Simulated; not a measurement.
Problem. All-electron atom: Pu79+ in [Ne] 3s2 3p3. Method: Dirac Kohn-Sham, LB94 model potential, spin-unpolarised, spherical densities, finite nucleus; open shells fill j = l - 1/2 first; Fermi nuclear charge, rms radius 5.8948 fm; computed with a radial shooting solver on a logarithmic mesh with Libxc functionals.

Spin-orbit splittings of the eigenvalues, e(l+1/2) - e(l-1/2), with zeta = 2 splitting/(2l+1) and mean radii in bohr:

shell  occ.  splitting (eV)  zeta (eV)  <r> j=l-1/2  <r> j=l+1/2
2p        6               ?          ?      0.04360      0.05380
3p        3            1188      791.8       0.1240       0.1395

Estimate the 2p splitting.

Solution. 4376 eV (zeta = 2917 eV).

Cost: the run behind this took 0.06 s of wall time on one thread (processor not recorded).
